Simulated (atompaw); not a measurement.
Zn: PAW (atompaw) pseudisation with PBE, scalar-relativistic reference atom.

```
Element                 : Zn (Z = 30)
Generator               : atompaw 4.2.0.5
Type                    : PAW
Functional              : PBE
Relativity              : scalar-relativistic
Frozen core             : [Ne]
Valence charge          : 20
Reference configuration : 3s2 3p6 3d10 4s1.75 4p0 (charge +0.25)
Partial waves           : 3s (bound): rc 1.20 bohr; 4s (bound): rc 1.15 bohr; 3p (bound): rc 0.85 bohr; 4p (bound, empty): rc 1.30 bohr; 3d (bound): rc 1.25 bohr; 3d channel at -0.6 Ry: rc 1.25 bohr
Local potential         : ultrasoft scheme with l = 3 at 0.5 Ry, radius 0.90 bohr
Core correction         : smooth core density matched at 0.95 bohr
Augmentation charge     : sinc compensation charge, radius 1.00 bohr; PAW radius 1.30 bohr; waves and projectors: custom rrkj gramschmidtortho
```

Problem. Does the generator finish with these settings?

Solution. No. atompaw 4.2.0.5 stopped with "atompaw: The overlap operator has at least one negative eigenvalue!": the overlap operator built from these waves and projectors is not positive definite.

The atompaw run behind this lasted 7 s of wall time on one thread (processor not recorded).
